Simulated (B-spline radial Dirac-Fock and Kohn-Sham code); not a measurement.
**The Kβ1 (K-M3) line from Np to No**

Level of theory: Dirac-Fock energy differences between relaxed states, corrected for Breit and QED terms; a B-spline atomic structure program. Free neutral atoms. Correlation and solid-state effects are left out.

The screening constant σ is defined by E = 0.8889·Ry·(Z − σ)², the hydrogen-like form of Moseley's law.

```csv
Z,element,computed (eV),tabulated (eV),√E,σ
93,Np,114221.8,114234.0,337.97,-4.18
94,Pu,117207.7,117228.0,342.36,-4.45
95,Am,?,?,?,?
96,Cm,123382.7,123403.0,351.26,-5.01
97,Bk,126564.5,126580.0,355.76,-5.30
98,Cf,129809.3,129823.0,360.29,-5.60
99,Es,133123.3,133137.0,364.86,-5.92
100,Fm,136504.2,136521.0,369.46,-6.24
101,Md,139959.3,140974.0,374.11,-6.58
102,No,143488.2,143506.0,378.80,-6.92
```

**Question.** Estimate the missing row, Am.

**Answer.** Computed 120261.0 eV, tabulated 120284.0 eV, √E = 346.79, σ = -4.72.

Tabulated energies: xraylib 4.2 line table, elements in their standard states.
